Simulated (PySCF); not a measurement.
How methods differ on the excitation energy of At

At [Xe] 4f14 5d10 6s2 6p5 (2P) → At [Xe] 4f14 5d10 6s2 6p4 6d1 (high-spin determinant), as a difference of total energies. Calculation: PySCF 2.14, in aug-cc-pwCVDZ-PP with ECP60MDF (6s5p4d1f, 48 functions); scalar relativity through the core potential. Correlated levels: valence: 5s2 5p6 5d10 frozen; valence and next inner shell: nothing frozen outside the core potential. The calculations carry no spin-orbit coupling.

```csv
method,excitation energy (eV)
UHF,8.467
LDA,8.935
PBE,8.626
PBE0,8.736
r2SCAN,8.763
PBEsol,8.671
BP86,8.687
MN15,8.976
HSE06,8.756
MP2 (valence and next inner shell),9.302
SCS-MP2 (valence and next inner shell),9.225
```

Task: Estimate what MP2 (valence) gives.

Result: 9.021 eV, closest to MN15 among the rows shown.

Task: Estimate what SCS-MP2 (valence) gives.

Result: 9.030 eV, closest to MN15 among the rows shown.

Spin-orbit coupling is strong in these open shells (close to jj coupling). The scalar numbers leave it out and a first-order estimate fails, so it can dominate the gap to the real levels.

The promoted electron is Rydberg-like, and one or two diffuse shells describe it only roughly, which tends to raise the upper state.

In the upper state the promoted electron has a positive orbital energy at LDA, PBE, PBE0, r2SCAN, PBEsol, BP86, MN15, HSE06, so the basis confines it.

One determinant can mix LS terms or lose the atom's symmetry, so its energy needn't be that of a pure term.
